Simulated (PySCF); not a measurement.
Geometry:
| atom | x (Å) | y (Å) | z (Å) |
| --- | --- | --- | --- |
| In1 | -1.288 | 0.387 | -0.989 |
| Cl2 | -1.774 | 2.267 | -2.301 |
| Cl3 | -2.597 | -1.529 | -0.691 |
| N4 | 0.788 | -0.229 | -1.353 |
| C5 | 1.041 | -1.638 | -1.682 |
| In6 | 1.465 | 0.494 | 0.610 |
| Cl7 | 2.766 | 2.415 | 0.289 |
| Cl8 | 2.009 | -1.330 | 1.977 |
| N9 | -0.616 | 1.088 | 0.982 |
| C10 | -1.286 | 0.534 | 2.165 |
| H11 | 1.187 | 0.373 | -2.076 |
| H12 | 0.578 | -1.919 | -2.641 |
| H13 | 2.120 | -1.850 | -1.743 |
| H14 | 0.616 | -2.286 | -0.903 |
| H15 | -0.673 | 2.109 | 0.997 |
| H16 | -1.232 | -0.563 | 2.145 |
| H17 | -0.810 | 0.877 | 3.097 |
| H18 | -2.350 | 0.816 | 2.195 |

Geometry: PBE0-D3(BJ)/def2-SVP; GIAO shifts from PySCF 2.14.0 with density-fitted response routines, gas phase, scalar relativity only through the core potential, averaged over equivalent atoms.

At PBE0/pcSseg-1 (def2-TZVP on In) (304 basis functions, 2 min wall time on 1 thread of an Arm Neoverse V2, shared host):
```csv
atoms,δ (ppm)
Cl2/Cl3/Cl7/Cl8,-69.3
N4/N9,63.9
C5/C10,34.1
H12/H13/H14/H16/H17/H18,2.82
H11/H15,1.45
```

Scale: ³⁵Cl (σ = 943.27 ppm) vs HCl; NH3 for ¹⁵N (σ = 265.67 ppm); ¹³C (σ = 184.41 ppm) and ¹H (σ = 31.27 ppm) vs TMS (reference shieldings calculated alike).

Problem. Predict the values at B3LYP/pcSseg-1 (def2-TZVP on In) on the same geometry.

Solution. 
```json
{"atoms": "Cl2/Cl3/Cl7/Cl8", "δ at B3LYP/pcSseg-1 (def2-TZVP on In)": "-61.3", "change": "+8.0"}
{"atoms": "N4/N9", "δ at B3LYP/pcSseg-1 (def2-TZVP on In)": "72.5", "change": "+8.6"}
{"atoms": "C5/C10", "δ at B3LYP/pcSseg-1 (def2-TZVP on In)": "35.0", "change": "+0.9"}
{"atoms": "H12/H13/H14/H16/H17/H18", "δ at B3LYP/pcSseg-1 (def2-TZVP on In)": "2.84", "change": "+0.02"}
{"atoms": "H11/H15", "δ at B3LYP/pcSseg-1 (def2-TZVP on In)": "1.50", "change": "+0.05"}
```

Referencing at the same level of theory: ³⁵Cl (σ = 930.46 ppm) vs HCl; NH3 for ¹⁵N (σ = 263.54 ppm); TMS for ¹³C (σ = 179.24 ppm) and ¹H (σ = 31.38 ppm).

The largest change is at N4/N9 (nitrogen bonded to C, 2 In, H). Cost: 304 basis functions, 110 s wall time on 1 thread of an Arm Neoverse V2, shared host.

In is described by an effective core potential, so it has no shielding of its own here; spin–orbit effects on the atoms bonded to it, which can be large, are absent, and the values of these neighbours are rough. The averaged Cl atoms aren't alike in the static structure (σ from 993 to 1033 ppm); the average presumes fast exchange among these sites. Experimental scales use liquid or dissolved standards, which lie at an offset from isolated NH3 (liquid NH3: subtract about 20 ppm).
